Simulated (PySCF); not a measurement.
**Nuclear quadrupole coupling in `Cc1cc(C(F)(F)F)sc1C(=O)F`**

Compound: C₇H₄F₄OS.
SMILES with atom numbers: `[CH3:1][c:2]1[cH:3][c:4]([C:5]([F:6])([F:7])[F:8])[s:9][c:10]1[C:11](=[O:12])[F:13]` (hydrogens: H14, H15, H16 on C1; H17 on C3)

Geometry (GFN2-xTB, Å), atoms numbered from 1 in this order:
```
atom  x, y, z in Å
C1    -1.6286    1.5938    0.5160
C2    -0.6472    0.5354    0.1688
C3     0.7486    0.6765    0.2736
C4     1.4253   -0.4505   -0.1103
C5     2.9064   -0.6289   -0.1174
F6     3.3868   -0.9048   -1.3407
F7     3.5391    0.4733    0.3039
F8     3.3089   -1.6331    0.6785
S9     0.3915   -1.7241   -0.6127
C10   -0.9887   -0.7228   -0.3016
C11   -2.3291   -1.2032   -0.5279
O12   -3.3617   -0.6433   -0.3656
F13   -2.3276   -2.4893   -0.9944
H14   -2.3059    1.2395    1.2916
H15   -1.1195    2.4891    0.8602
H16   -2.2443    1.8347   -0.3491
H17    1.2391    1.5696    0.6171
```

Field gradients from the PBE0/pcSseg-1 density (PySCF, non-relativistic), principal values in atomic units, ordered |Vxx| ≤ |Vyy| ≤ |Vzz|:

```json
{"atom": "S9", "Vxx": "-0.3780", "Vyy": "-1.5223", "Vzz": "1.9003"}
{"atom": "O12", "Vxx": "0.5426", "Vyy": "0.9666", "Vzz": "-1.5092"}
```

Q: Find the asymmetry η = (Vxx − Vyy)/Vzz and the couplings χ = eQV/h (234.96 MHz × Q in barn × V in au), with Q(33S) = −0.0678 b, Q(17O) = −0.0256 b.

A: 
```csv
atom,environment,nucleus,η,χzz (MHz),χxx (MHz),χyy (MHz)
S9,thiophene-type sulfur,33S,0.60,-30.27,6.02,24.25
O12,carbonyl oxygen,17O,0.28,9.08,-3.26,-5.81
```

Q: What is Vzz at S9 in SI units (1 au = 9.71736 × 10²¹ V/m²)?

A: 1.9003 au = 18.466 × 10²¹ V/m².

Q: What couplings would deuterons (Q(2H) = 0.00286 b) have in place of the hydrogens, at this geometry?

A: 
```csv
atom,bonded to,bond length (Å),Vzz (au),η,χzz (kHz)
H14,C1,1.089,0.3081,0.04,207
H15,C1,1.086,0.3144,0.04,211
H16,C1,1.089,0.3081,0.04,207
H17,C3,1.075,0.3327,0.06,224
```

One conformer (not necessarily the lowest) at the GFN2-xTB geometry, without solvent, vibrations or thermal averaging. GFN2-xTB bond lengths can be off by several hundredths of an ångström, more for odd bonds, and the gradients follow them. A larger basis could move these couplings by a tenth or more.

Timing: the PBE0/pcSseg-1 NMR shielding run behind this (17 atoms in its input) took 2.7 min of wall time on one thread (processor not recorded).
